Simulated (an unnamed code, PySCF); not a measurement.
The unnamed code was given this input:
Unnamed-code input:
```yaml
crystal:
  periodic: [false, false, false]
  atoms:
    - {symbol: C, position_ang: [-0.00000000, -0.00000000, -0.17146200]}
    - {symbol: H, position_ang: [0.00000000, 0.00000000, 1.02877202]}
basis:
  gaussian:
    orbitals: cc-pVTZ
total_charge: 1
magnetization: {spin_polarized: false}
correlation: {method: ccsd_t, electrons: outside_noble_gas}
accuracy: high
```

### Question
Convert this to an input for PySCF.

### Answer
This is not unique; one that fits is 
```python
from pyscf import gto, scf, cc

mol = gto.M(
    atom='''
C    -0.000000   -0.000000   -0.171462
H     0.000000    0.000000    1.028772
''',
    basis='cc-pvtz',
    charge=1,
    spin=0,
    verbose=4,
)

mf = scf.RHF(mol)
mf.kernel()

mycc = cc.CCSD(mf, frozen=1)
mycc.kernel()
et = mycc.ccsd_t()
print('E(CCSD(T)) = %.10f' % (mycc.e_tot + et))
```

Both were run: the unnamed code gave -38.021474 Eh and PySCF -38.021474 Eh, 0.000 mEh apart.
